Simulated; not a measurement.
Species: He. Configuration: [He] (the NIST ground configuration).

Calculated with a radial shooting solver on a logarithmic mesh with Libxc functionals: scalar-relativistic Kohn-Sham, LB94 model potential, spin-polarised, spherical densities, finite nucleus; Gaussian nuclear charge, rms radius 1.6755 fm.

Energy parts (hartree):
part                energy
kinetic            2.87184
electron-nucleus  -6.75760
Hartree            2.04820
(The LB94 potential has no energy functional, so no total or exchange-correlation energy is given.)

Orbitals (lengths in bohr, moments of r in powers of bohr):
orbital  occ.  eigenvalue (hartree)  <r^2>
1s          2              -0.85116  1.196
2s          0              -0.11467  31.99
2p          0              -0.08498  39.50

The highest occupied level is 1s at -23.161 eV. Summed over all electrons, <r^2> = 2.392 bohr^2, which gives a Langevin (diamagnetic) susceptibility term of -1.89 x 10^-6 cm^3/mol.

Run time: the run behind this needed 0.28 s on one thread (processor not recorded).
